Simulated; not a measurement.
Values are calculated unless marked as measured or tabulated.
Isoelectronic series with 91 electrons, all held in the configuration [Rn] 5f2 6d1 7s2, which need not be the ground one along the series. Level of theory: Dirac Kohn-Sham, PBEsol, spin-unpolarised, spherical densities, finite nucleus; open shells fill j = l - 1/2 first; Fermi nuclear charge, rms radius of each element as measured or else 0.836 A^(1/3) + 0.57 fm (a radial shooting solver on a logarithmic mesh with Libxc functionals). Total energies (hartree) and mean radii <r> (bohr) (* marks an orbital that is empty in some or all of the ions):

| ion | E (hartree) | 6d5/2* | 5f5/2 | 6d3/2 | 7s1/2 |
|---|---|---|---|---|---|
| Pa | -27279.6885 | 3.456 | 1.604 | 3.238 | 4.140 |
| Cm5+ | -31324.3954 | 1.919 | 1.020 | 1.862 | 2.530 |
| Md10+ | -35767.1980 | 1.494 | 0.8237 | 1.453 | 1.954 |
| Sg15+ | -40647.2664 | 1.252 | 0.7041 | 1.218 | 1.619 |
| Rg20+ | -46016.2286 | 1.087 | 0.6199 | 1.057 | 1.388 |
| Lv25+ | -51943.7605 | 0.9659 | 0.5560 | 0.9377 | 1.216 |

6d5/2 drops below 7s1/2 between Pa and Cm5+. 5f5/2 drops below 6d3/2 between Pa and Cm5+. 5f5/2 drops below 7s1/2 between Pa and Cm5+. 6d3/2 drops below 7s1/2 between Pa and Cm5+.

Timing: 6 timed runs behind this took 0.27 to 0.28 s of wall time each (median 0.27 s), on one thread (processor not recorded).
